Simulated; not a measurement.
`CO[Si](C)(N)O` + `C#C[SeH]` → `C#C[Se]C` + `CO[SiH](N)O`  (substitution at a C–Si bond)

Calculated with an electronic-structure code (gas phase, PBE0-D4/def2-TZVP geometries, no zero-point term in ΔE). CCSD(T)/CBS adds triple-zeta CCSD(T) − MP2 to the extrapolated MP2 energy (def2 sets, frozen cores). DFT in def2-TZVPP. For Se outer-core shells are correlated without core-valence functions, which leaves a few kJ/mol of doubt a bond. Scalar relativity is left out up to krypton. Each species was taken in one conformer, which may not be the lowest.

`CO[Si](C)(N)O`:

```xyz
15

C     1.832    0.241    1.017
O     0.592    0.881    0.842
Si   -0.552    0.376   -0.230
C    -1.211   -1.303    0.213
N     0.088    0.279   -1.807
O    -1.704    1.541   -0.116
H     2.493    0.911    1.570
H     1.724   -0.686    1.592
H     2.299    0.002    0.056
H    -2.040   -1.586   -0.441
H    -0.439   -2.073    0.136
H    -1.585   -1.303    1.240
H    -0.170   -0.476   -2.419
H     0.329    1.108   -2.325
H    -1.656    2.087    0.671
```

`C#C[SeH]`:

```xyz
5

C     0.006    1.095    0.710
C     0.192    0.047    0.148
Se    0.601   -1.550   -0.629
H    -0.167    2.024    1.201
H    -0.632   -1.617   -1.430
```

`C#C[Se]C`:

```xyz
8

C    -1.010   -1.231    1.728
C    -0.072   -0.875    1.060
Se    1.388   -0.380    0.092
C     0.489    0.843   -1.131
H    -1.840   -1.544    2.316
H    -0.258    0.302   -1.706
H     0.038    1.656   -0.569
H     1.265    1.229   -1.791
```

`CO[SiH](N)O`:

Cartesian coordinates in Å:
```
C -0.532 0.263 1.937
O -0.569 -0.439 0.715
Si 0.423 -0.133 -0.545
N -0.024 -0.990 -1.944
O 0.313 1.489 -0.785
H -0.725 1.330 1.788
H -1.304 -0.147 2.590
H 0.438 0.150 2.435
H 1.814 -0.543 -0.221
H -0.954 -0.905 -2.325
H 0.348 -1.914 -2.096
H 0.773 1.840 -1.549
```

Question: Is it downhill or uphill in electronic energy at CCSD(T)/CBS, and by how much? (Best estimate.)

Answer: Computed: Uphill: ΔE = +41.9 kJ/mol.

Question: What do these levels give: PBE-D4, r2SCAN-D4, PBE0-D4, CCSD(T)/def2-TZVPP, MP2/CBS(def2), CCSD/CBS(def2)? (Estimate.)

Answer: the program gave: PBE-D4 41.7, r2SCAN-D4 44.8, PBE0-D4 44.5, CCSD(T)/def2-TZVPP 41.2, MP2/CBS(def2) 39.0, CCSD/CBS(def2) 42.7 kJ/mol.

Largest T1 diagnostic among the species: 0.011.

The D4 term adds +4.1 kJ/mol with B3LYP and +2.5 kJ/mol with PBE0; it sums over pairs of atoms, weighted by their polarisabilities, and B3LYP, whose exchange is more repulsive, gets the larger term. From PBE to PBE0 (25 % exact exchange), in def2-TZVPP and without D4, ΔE moves by +3.0 kJ/mol.

B3LYP here is the variant with VWN-RPA as its local correlation; programs differ in this.

Wall-clock times of runs on species here (5 to 15 atoms): PBE-D4/def2-TZVPP single point (4 runs), 1.5 to 2.9 s each on 2 to 4 threads, plus one NVIDIA H100 GPU for one of the runs; r2SCAN-D4/def2-TZVPP single point (4 runs), 2.8 to 5.5 s each on 2 to 4 threads, plus one NVIDIA H100 GPU for one of the runs; PBE0-D4/def2-TZVP relaxation (4 runs), 9 to 40 s each on 2 to 4 threads, plus one NVIDIA H100 GPU for one of the runs; PBE0-D4/def2-TZVP vibrational analysis (3 runs), 39 s to 2.9 min each on 2 to 4 threads. They ran on various AMD EPYC and Arm Neoverse processors. The hosts and some GPUs were shared, and the program was a development build.
